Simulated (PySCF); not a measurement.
A species of formula C3H7NSi2 has this rotational fingerprint, computed with PySCF 2.14.0, PBE0-D3(BJ)/def2-SVP geometry optimisation, gas phase:

* Rotational constants: A = 4770, B = 897.7, C = 769.3 MHz
* Dipole components: |μa| = 0.90 D, |μb| = 1.42 D, |μc| = 0.01 D
* Inertial defect: -11.97 u·Å²
* κ: -0.94

Problem. Which structure is it? (One computed conformer of each.)
A. `C(/C#N)(=C\[SiH3])[SiH3]`
B. `[H]/[N:1]=[CH:2]\[SiH2:3][C:4]#[C:5][SiH3:6]` with N1–C2–Si3–C4 -2°

Solution. B. It is [H]/N=C\[SiH2]C#C[SiH3], a near-prolate asymmetric top. The candidates at the same level (rigid rotor, commonest isotopes):

| SMILES | A (MHz) | B (MHz) | C (MHz) | μa (D) | μb (D) | μc (D) | Δ (u·Å²) | point group | rotor |
| --- | --- | --- | --- | --- | --- | --- | --- | --- | --- |
| [H]/N=C\[SiH2]C#C[SiH3] | 4770 | 897.7 | 769.3 | 0.90 | 1.42 | 0.01 | -11.97 | near Cs | near-prolate asymmetric top |
| N#C/C([SiH3])=C/[SiH3] | 3265 | 1395 | 1001 | 3.49 | 1.05 | 0.02 | -11.96 | – | asymmetric top |

`N#C/C([SiH3])=C/[SiH3]` has B 55 % too high. No structure here is proved a minimum.

Cost: of two timed runs behind this (PBE0-D3(BJ)/def2-SVP geometry optimisation; inputs of 13 atoms), the shorter needed 67 s of wall time and the longer 99 s, on one thread of Arm Neoverse N1 or Intel Xeon Platinum 8259CL. The hosts were shared with other jobs.
